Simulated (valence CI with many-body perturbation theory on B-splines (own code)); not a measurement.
# Missing levels of Rf⁸⁹⁺

Method: configuration interaction combined with many-body perturbation theory (CI+MBPT): five valence electrons over a frozen Dirac-Fock core [Ne], a basis of 11 s, 11 p, 10 d, 8 f, 5 g, 2 h functions for each j, with the one-electron correlation potential Σ1 (screened to all orders), the two-electron term Σ2, the three-electron term Σ3, Breit, model QED; selected single and double excitations, second order for the rest, scaled by the run's own slope (own B-spline code, finite nucleus).

The last digits are not significant, and no measured levels were compared; by estimate large intervals hold to a few tenths of a per cent, small ones and those within an open d or f shell to about a per cent. Among the levels kept, up to 3600 cm⁻¹ of a level comes from second order outside the variational space, and about a tenth of that is noise between levels of different J, which matters for small intervals.

```tsv
Level	E (eV)
(3s^2 3p1/2^2 3p3/2) J=3/2	0.0
(3s^2 3p1/2^2 3d3/2) J=3/2	358.5
(3s^2 3p1/2^2 3d5/2) J=5/2	?
(3s^2 3p1/2 3p3/2^2) J=3/2	1948.6
(3s^2 3p1/2 3p3/2^2) J=5/2	?
(3s^2 3p1/2 3p3/2^2) J=1/2	1989.2
(3s 3p1/2^2 3p3/2^2) J=5/2	?
(3s^2 3p1/2 3p3/2 3d3/2) J=3/2 [a]	2288.5
(3s^2 3p1/2 3p3/2 3d3/2) J=5/2 [a]	2299.7
(3s^2 3p1/2 3p3/2 3d3/2) J=1/2 [a]	2301.0
(3s^2 3p1/2 3p3/2 3d3/2) J=1/2 [b]	?
(3s^2 3p1/2 3p3/2 3d3/2) J=3/2 [b]	2311.4
(3s^2 3p1/2 3p3/2 3d3/2) J=7/2	2316.6
(3s^2 3p1/2 3p3/2 3d3/2) J=5/2 [b]	2369.7
(3s^2 3p1/2 3p3/2 3d3/2) J=1/2 [c]	2393.7
(3s^2 3p1/2 3p3/2 3d3/2) J=3/2 [c]	?
(3s 3p1/2^2 3p3/2 3d3/2) J=5/2 [a]	2612.0
(3s 3p1/2^2 3p3/2 3d3/2) J=3/2 [a]	2614.4
(3s 3p1/2^2 3p3/2 3d3/2) J=1/2 [a]	2619.8
(3s 3p1/2^2 3p3/2 3d3/2) J=7/2	?
```

Levels are named by their leading jj configuration (3d3/2^4 stands for four electrons in 3d with j = 3/2), which in mixed levels can hold well under half, so a name can repeat and another be missing. Letters in brackets count levels of one name in rising energy.

Q: The levels stand in rising order. What does the calculation give for the missing energies?

A: (3s^2 3p1/2^2 3d5/2) J=5/2 769.0; (3s^2 3p1/2 3p3/2^2) J=5/2 1964.3; (3s 3p1/2^2 3p3/2^2) J=5/2 2258.5; (3s^2 3p1/2 3p3/2 3d3/2) J=1/2 [b] 2309.1; (3s^2 3p1/2 3p3/2 3d3/2) J=3/2 [c] 2401.4; (3s 3p1/2^2 3p3/2 3d3/2) J=7/2 2629.8.

Cost: a run of the calculation behind this needed 2.4 min of wall time on one thread of Arm Neoverse V2. The host was shared with other jobs, which can slow a run.
